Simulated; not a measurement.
Program: an electronic-structure code. Geometries: PBE0-D4/def2-TZVP. ΔE: electronic, gas phase. CBS: MP2 limit from def2 TZ/QZ plus the TZ coupled-cluster correction, frozen cores. Functionals use def2-TZVPP. B3LYP here is the variant with VWN-RPA as its local correlation; programs differ in this. HSE06 is defined as in plane-wave codes. def2 core potentials past Kr. For Br, Ga, Sn outer-core shells are correlated without core-valence functions, which leaves a few kJ/mol of doubt a bond. Scalar relativity is left out up to krypton. One conformer a species, not always the lowest.

Consider the redistribution: `C[O][Sn]([OH])([F])[Cl]` + `[SiH3][O][Ga]([Br])[Br]` → `[OH][Sn]([F])([Cl])[Br]` + `C[O][Ga]([Br])[O][SiH3]`.

`C[O][Sn]([OH])([F])[Cl]`:

Z-matrix (Å, degrees):
```
C
O 1 1.418
H 1 1.096 2 112.1
H 1 1.092 2 106.9 3 -118.5
H 1 1.095 2 112.0 3 122.9
Sn 2 1.924 1 120.6 3 -60.1
F 6 1.894 2 105.4 1 176.0
O 6 1.934 2 110.1 1 -65.9
Cl 6 2.300 2 113.3 1 58.4
H 8 0.962 6 113.4 2 159.5
```

`[SiH3][O][Ga]([Br])[Br]`:

Cartesian coordinates in Å:
```
Si -0.842 -1.127 -0.410
O 0.578 -0.334 -0.188
Ga 1.124 1.219 0.427
Br 3.336 1.651 0.426
Br -0.387 2.721 1.191
H -1.439 -0.748 -1.718
H -0.562 -2.584 -0.398
H -1.810 -0.799 0.671
```

`[OH][Sn]([F])([Cl])[Br]`:

Z-matrix (Å, degrees):
```
Sn
F 1 1.899
Cl 1 2.277 2 107.5
O 1 1.929 2 108.2 3 116.3
Br 1 2.435 2 106.7 3 -122.1
H 4 0.962 1 113.1 2 75.7
```

`C[O][Ga]([Br])[O][SiH3]`:

Z-matrix (Å, degrees):
```
C
O 1 1.414
H 1 1.095 2 113.2
H 1 1.094 2 109.2 3 120.8
H 1 1.094 2 109.3 3 -120.8
Ga 2 1.760 1 122.0 3 0.4
O 6 1.766 2 118.2 1 0.0
Br 6 2.256 2 120.3 1 -180.0
Si 7 1.638 6 138.5 2 -179.7
H 9 1.487 7 110.2 6 90.3
H 9 1.485 7 108.3 6 -150.3
H 9 1.488 7 111.2 6 -30.3
```

```tsv
level	ΔE (kcal/mol)	difference from CCSD(T)/CBS
PBE-D4	-1.5	-0.2
revPBE-D4	-1.4	-0.1
r2SCAN-D4	-1.6	-0.3
B97M-V	-1.4	-0.1
PBE0-D4	-1.5	-0.2
B3LYP-D4	-1.7	-0.4
r2SCANh-D4	-1.6	-0.3
r2SCAN0-D4	-1.6	-0.3
HSE06-D4	-1.5	-0.2
BHLYP-D4	-1.6	-0.3
CAM-B3LYP-D4	-1.8	-0.5
ωB97X-V	-1.3	0.0
ωB97M-V	-1.3	0.0
B2PLYP	-1.5	-0.2
PBE-QIDH	-1.3	0.0
PBE	-1.5	-0.2
revPBE	-1.2	0.1
BLYP	-1.7	-0.4
PBE0	-1.5	-0.2
B3LYP	-1.7	-0.4
r2SCANh	-1.6	-0.3
r2SCAN0	-1.6	-0.3
HSE06	-1.5	-0.2
BHLYP	-1.6	-0.3
CAM-B3LYP	-1.8	-0.5
LC-ωPBE	-1.5	-0.2
RPA@PBE/def2-TZVPP	-0.8	0.5
HF/def2-SVP	-2.7	-1.4
MP2/def2-SVP	-2.4	-1.1
CCSD/def2-SVP	-2.8	-1.5
CCSD(T)/def2-SVP	-2.8	-1.5
HF/def2-TZVPP	-1.0	0.3
SCS-MP2/def2-TZVPP	-1.1	0.2
CCSD/def2-TZVPP	-1.0	0.3
CCSD(T)/def2-TZVPP	-0.9	0.4
HF/def2-QZVPP	-1.2	0.1
MP2/def2-QZVPP	-1.5	-0.2
SCS-MP2/def2-QZVPP	-1.4	-0.1
MP2/CBS(def2)	-1.6	-0.3
CCSD/CBS(def2)	-1.5	-0.2
CCSD(T)/CBS	-1.3	0
```

Largest T1 diagnostic among the species: 0.014.

At CCSD(T), def2-SVP lies −1.5 kcal/mol from the extrapolated value and def2-TZVPP +0.4 kcal/mol. Leaving LDA and LC-ωPBE aside and taking each functional with its dispersion term where it has one, the values spread over 0.5 kcal/mol, from CAM-B3LYP-D4 to ωB97X-V. LDA lies −1.1 kcal/mol from PBE without D4.

CCSD(T)/CBS has its own doubt, a few kJ/mol and more with outer-core shells, so smaller differences from it don't rank the levels.

Wall-clock times of runs on species here (6 to 12 atoms): PBE-D4/def2-TZVPP single point (4 runs), 2.2 to 5.5 s each on 2 to 4 threads, plus one NVIDIA H100 GPU for 2 of the runs; PBE0-D4/def2-TZVPP single point (4 runs), 3.2 to 12 s each on 2 to 4 threads, plus one NVIDIA H100 GPU for 2 of the runs; BHLYP-D4/def2-TZVPP single point (4 runs), 1.8 to 14 s each on 2 to 4 threads, plus one NVIDIA H100 GPU for 2 of the runs; LC-wPBE/def2-TZVPP single point (3 runs), 2.4 to 8.5 s each on 2 threads, plus one NVIDIA H100 GPU for 2 of the runs; CCSD(T)/def2-TZVPP single point (4 runs), 4.4 s to 3.5 min each on 2 to 4 threads, plus one NVIDIA H100 GPU for 3 of the runs; PBE0-D4/def2-TZVP vibrational analysis (3 runs), 59 s to 2 min each on 2 to 4 threads, plus one NVIDIA H100 GPU for 2 of the runs. They ran on AMD EPYC 7R13 or Arm Neoverse V2 (where recorded). Some hosts and some GPUs were shared with other jobs. The program was a development build.
